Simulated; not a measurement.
The numbers below are computed, except where a source is named.
Problem. Ionisation of Rn+, [Hg] 6p5, to Rn2+, [Hg] 6p4, under several functionals. Dirac Kohn-Sham, spin-unpolarised, spherical densities, finite nucleus; open shells fill j = l - 1/2 first; a radial shooting solver on a logarithmic mesh with Libxc functionals. Known Delta-SCF values: Wu-Cohen GGA 19.110 eV. What does OLYP give, and what is its highest occupied eigenvalue?

Solution. 18.931 eV by Delta-SCF; the 6p3/2 eigenvalue is -14.614 eV. NIST: 19.0 eV (theoretical).

Beside tabulated values, note that spin-unpolarised runs miss the spin-polarisation part of the exchange energy of open shells.

Run times: 18 timed runs behind this needed 0.12 to 0.14 s of wall time each (median 0.13 s), on one thread (processor not recorded).
